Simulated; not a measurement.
Results of a calculation; reference values are marked as such.
Rg I, 111 electrons, occupied as [Rn] 5f14 6d10 7d1 (a chosen configuration; the ground configuration is not known). Level of theory: Dirac Kohn-Sham, PBE, spin-unpolarised, spherical densities, point nucleus; open shells fill j = l - 1/2 first (a radial shooting solver on a logarithmic mesh with Libxc functionals).

Normalised radial functions P(r) = r R(r) (large component), r in bohr:

r            6p3/2    6d5/2
0.0004509   0.0007   0.0000
0.0006463   0.0014   0.0000
0.000919    0.0025   0.0000
0.001317    0.0048   0.0000
0.001873    0.0088   0.0001
0.002685    0.0162   0.0002
0.003848    0.0293   0.0006
0.005471    0.0506   0.0015
0.007842    0.0848   0.0038
0.01115     0.1316   0.0093
0.01598     0.1861   0.0222
0.02291     0.2211   0.0488
0.03257     0.1868   0.0947
0.04669     0.0317   0.1575
0.06639    -0.1980   0.1976
0.09516    -0.2900   0.1364
0.1364     -0.0006  -0.0719
0.1939      0.3847  -0.2601
0.278       0.1650  -0.1245
0.3953     -0.4872   0.2736
0.5665     -0.3542   0.3467
0.812       0.6176  -0.1687
1.155       1.0703  -0.7011
1.655       0.7032  -0.8036
2.353       0.2392  -0.5650
3.373       0.0383  -0.2661
4.835       0.0024  -0.0807
6.874       0.0000  -0.0145
9.853       0.0000  -0.0012
14.01       0.0000  0.0000
20.08       0.0000  0.0000
28.78       0.0000  0.0000

6p3/2: eigenvalue -53.929 eV, 4 radial nodes at r = 0.0491, 0.136, 0.304, 0.653 bohr, <r> = 1.27 bohr, 90 % of the charge inside 1.81 bohr. 6d5/2: eigenvalue -10.949 eV, 3 radial nodes at r = 0.123, 0.312, 0.739 bohr, <r> = 1.87 bohr, 90 % of the charge inside 2.85 bohr.

The run behind this took 0.25 s on one thread (processor not recorded).
